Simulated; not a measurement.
Task: The mean radii <r> (bohr) of the occupied orbitals of an atom or ion are listed with their occupations. All-electron calculation, scalar-relativistic Kohn-Sham, BLYP, spin-polarised, spherical densities, finite nucleus; Fermi nuclear charge, rms radius of each element as measured or else 0.836 A^(1/3) + 0.57 fm. Program: a radial shooting solver on a logarithmic mesh with Libxc functionals.

| orbital | occ. | <r> |
|---|---|---|
| 1s down | 1 | 0.01366 |
| 1s up | 1 | 0.01366 |
| 2s up | 1 | 0.05733 |
| 2s down | 1 | 0.05733 |
| 2p up | 3 | 0.05340 |
| 2p down | 3 | 0.05340 |
| 3s up | 1 | 0.1479 |
| 3s down | 1 | 0.1479 |
| 3p up | 3 | 0.1521 |
| 3p down | 3 | 0.1521 |
| 3d up | 5 | 0.1383 |
| 3d down | 5 | 0.1383 |
| 4s up | 1 | 0.3203 |
| 4s down | 1 | 0.3203 |
| 4p up | 3 | 0.3450 |
| 4p down | 3 | 0.3450 |
| 4d up | 5 | 0.3580 |
| 4d down | 5 | 0.3580 |
| 4f up | 7 | 0.3546 |
| 4f down | 7 | 0.3546 |
| 5s up | 1 | 0.6676 |
| 5s down | 1 | 0.6668 |
| 5p up | 3 | 0.7519 |
| 5p down | 3 | 0.7506 |
| 5d up | 5 | 0.8844 |
| 5d down | 5 | 0.8826 |
| 6s up | 1 | 1.467 |
| 6s down | 1 | 1.473 |
| 6p up | 3 | 1.801 |
| 6p down | 3 | 1.820 |
| 5f up | 3 | 1.448 |
| 7s up | 1 | 3.673 |
| 7s down | 1 | 3.728 |

Name the element and its charge. Open shells, if any, are filled with parallel spins first.

Result: Z = 92, uranium, charge +1: U+ in [Rn] 5f3 7s2. The 1s radius gives Z: for a bare nucleus <r> = (2 gamma + 1)/(2Z) with gamma = sqrt(1 - (Z/c)^2), 0.01349 bohr for Z = 92, and screening makes it slightly larger (0.01366 here). The occupations add up to 91, and the charge is Z minus that.

Cost: the run behind this needed 0.35 s of wall time on one thread (processor not recorded).
